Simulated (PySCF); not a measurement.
## How methods differ on the fine-structure interval of No⁸³⁺

No⁸³⁺ [Ar] 3d1 [3d3/2^1, M_J = 3/2] → No⁸³⁺ [Ar] 3d1 [3d5/2^1, M_J = 5/2], as a difference of total energies. All numbers are calculated (PySCF 2.14, the two-component X2C-1e Hamiltonian, in an even-tempered Gaussian basis (14 s from 36 bohr⁻², ratio 2.8; 13 p from 46 bohr⁻², ratio 2.8; 8 d from 46 bohr⁻², ratio 2.8; 3 f from 140 bohr⁻², ratio 3)). Correlated levels: [Ne] frozen; the 68 highest virtual spinors dropped. "Screened" scales the spin-orbit matrix elements by Boettger's factors to mimic the two-electron term; Breit and QED terms are absent.

```tsv
method	fine-structure interval (cm⁻¹)
GHF (screened spin-orbit)	2777100
GMP2 (screened spin-orbit)	2778700
GHF (bare spin-orbit)	3085400
```
